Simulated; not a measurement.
# One elementary step

Start structure (BH$_{3}$SF$_{2}$, singlet), relaxed at PBE0-D4/def2-TZVP:

```csv
atom,x (Å),y (Å),z (Å)
B1,-0.3444,-1.2340,-0.2055
H2,0.8241,-1.4188,-0.0623
F3,-0.8336,-0.8931,-1.3843
F4,-1.1996,-1.5356,0.7509
H5,1.2953,1.5227,0.9340
S6,-0.0061,1.5995,0.6158
H7,0.2644,1.9592,-0.6485
```

The step: BHF₂ ([F][BH][F]) + H₂S → BHSF₂ ([F][B]([F])[SH]) + H₂; bonds formed: B1–S6, H2–H5; bonds broken: B1–H2, H5–S6. Basis: def2-TZVPP and def2-QZVPP; cores frozen in the correlated methods. Extrapolation: Hartree–Fock as exp(−7.88 √X), correlation as X^−2.97. Energies below are by CCSD(T) at an estimated basis limit (MP2 extrapolated from triple and quadruple zeta, plus CCSD(T) − MP2 in triple zeta).

Q: What are the electronic barrier and the energy of the step, from the start structure to the end structure? (An estimate is asked for; the value comes from the calculation.)

A: The calculation gives: Barrier 1.514 eV; step energy -0.303 eV (downhill); reverse barrier, their difference, 1.817 eV. Barrier and step energy count from the start structure, the reverse barrier from the end structure.

The saddle point: One imaginary mode of 1090i cm⁻¹.
| pair | start (Å) | saddle (Å) | end (Å) |
| --- | --- | --- | --- |
| B1–S6 | 2.97 | 2.06 | 1.80 |
| H2–H5 | 3.14 | 1.07 | 0.75 |
| B1–H2 | 1.19 | 1.34 | 3.12 |
| H5–S6 | 1.34 | 1.64 | 3.55 |

Zero-point energy (harmonic, PBE0-D4): ZPE is 0.949 eV at the start and 0.937 eV at the saddle, so the barrier goes from 1.514 to 1.502 eV.

T1 diagnostic: at most 0.013. The start structure is not quite a true minimum (one mode of 33i cm⁻¹).

Labels in which every atom is bracketed show which atoms are joined, not bond orders.

For scale, one of the runs: CCSD(T)/def2-TZVPP, 177 basis functions, launched by `dft run in.yaml --threads 2 --pin off --events-out ev --progress --plain --max-ram 4352MiB`. Hardware: 2 CPU threads of an AMD EPYC 7R43, shared host. Wall time 56 s; peak host memory 1.7 GiB.
